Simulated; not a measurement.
Cu(CO)(SH) (CHCuOS). The state is a singlet with charge 0. Geometry r2SCAN-D4/def2-SVP, basis def2-TZVP.

```tsv
atom	x (Å)	y (Å)	z (Å)
Cu1	-0.082	0.251	0.072
C2	-0.484	0.054	-1.659
O3	-0.734	-0.086	-2.764
S4	0.386	0.513	2.133
H5	0.914	-0.732	2.218
```

```json
{"run": "A", "HOMO (eV)": "-5.54", "LUMO (eV)": "-3.40"}
{"run": "B", "HOMO (eV)": "-5.47", "LUMO (eV)": "-3.30"}
{"run": "C", "HOMO (eV)": "-5.73", "LUMO (eV)": "-3.67"}
{"run": "D", "HOMO (eV)": "-6.61", "LUMO (eV)": "-2.45"}
{"run": "E", "HOMO (eV)": "-6.46", "LUMO (eV)": "-2.52"}
{"run": "F", "HOMO (eV)": "-7.67", "LUMO (eV)": "-1.42"}
```

**Question.** The runs used CAM-B3LYP, LDA (SPW92), PBE, PBE0, r2SCAN0, revPBE. Estimate which is which.

**Answer.** A PBE (0 % exact exchange); B revPBE (0 % exact exchange); C LDA (SPW92) (0 % exact exchange); D r2SCAN0 (25 % exact exchange); E PBE0 (25 % exact exchange); F CAM-B3LYP (range-separated). Exact exchange lowers occupied and raises empty levels; among semilocal functionals meta-GGAs tend to open the gap a little, and such runs are hard to tell apart. The gap grows from 2.06 eV (LDA (SPW92)) to 6.25 eV (CAM-B3LYP).

Time and hardware: 6 timed runs behind this (inputs of 5 atoms) took 0.7 to 3.5 s of wall time each (median 1.3 s), on 4 threads of Arm Neoverse V2. Launch command: `dft run in.yaml --threads 4 --pin off --events-out ev --progress --plain --max-ram 3916MiB`. The hosts were shared with other jobs. The program was a development build.
